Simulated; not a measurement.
Reactions of C₂H₆AlFO, SMILES `C[O][AlH][CH2]F`.

Isolated molecules relaxed with PBE0-D4/def2-TZVP; ΔE leaves out vibrations. CCSD(T)/CBS is the MP2 limit (def2-TZVPP, def2-QZVPP) plus CCSD(T) − MP2 in def2-TZVPP, frozen cores. This one scheme is used for every species. Functionals use def2-TZVPP. def2 core potentials past Kr. For Br, Mo outer-core shells are correlated without core-valence functions, which leaves a few kJ/mol of doubt a bond. Scalar relativity is left out up to krypton. Each species was taken in one conformer, which may not be the lowest.

```csv
reaction,CCSD/CBS(def2) (kJ/mol),ωB97X-V (kJ/mol),ωB97M-V (kJ/mol),HF/CBS(def2) (kJ/mol)
`C[O][AlH][CH2]F` + `C=N` → `C=NC` + `[OH][AlH][CH2]F`,-45,-42,-44,-36
`C[O][AlH][CH2]F` + `N[SiH]([SiH3])[SiH3]` → `C[O][AlH][NH2]` + `FC[SiH]([SiH3])[SiH3]`,-60,-58,-58,-59
`C[O][AlH][CH2]F` + `O[Si]O` → `[OH][AlH][CH2]F` + `CO[Si]O`,-4,-3,-4,-3
`C[O][AlH][CH2]F` + HBr → `FCBr` + `C[O][AlH2]`,34,30,33,26
`C[O][AlH][CH2]F` + `OC(F)[SiH3]` → `FCOC(F)[SiH3]` + `C[O][AlH2]`,18,11,16,2
`C[O][AlH][CH2]F` + `[O]=[Mo]([OH])([OH])([Cl])[Cl]` → `C[O][Mo](=[O])([OH])([Cl])[Cl]` + `[OH][AlH][CH2]F`,-30,-28,-28,-23
`C[O][AlH][CH2]F` + `BN` → `B[NH][AlH][O]C` + `CF`,-95,-89,-90,-90
`C[O][AlH][CH2]F` + `O[SiH3]` → `F[CH2][AlH][O][SiH3]` + CH₃OH,-27,-24,-24,-32
```

(1) Give the CCSD(T)/CBS values in the same order. (An estimate is asked.)

Largest T1 diagnostic: 0.024, for `[O]=[Mo]([OH])([OH])([Cl])[Cl]`.

## Answers

(1) Computed: -47, -61, -5, 33, 18, -34, -96, -26 kJ/mol.

Wall-clock times of runs on species here (2 to 14 atoms): PBE0-D4/def2-TZVPP single point (22 runs), 0.5 to 8 s each on 2 to 4 threads, plus one NVIDIA H100 GPU for 2 of the runs; PBE0-D4/def2-TZVP vibrational analysis (15 runs), 3.5 s to 2.2 min each on 2 to 4 threads, plus one NVIDIA H100 GPU for one of the runs. They ran on various AMD EPYC and Arm Neoverse processors (where recorded). Some hosts and some GPUs were shared with other jobs. The program was a development build.
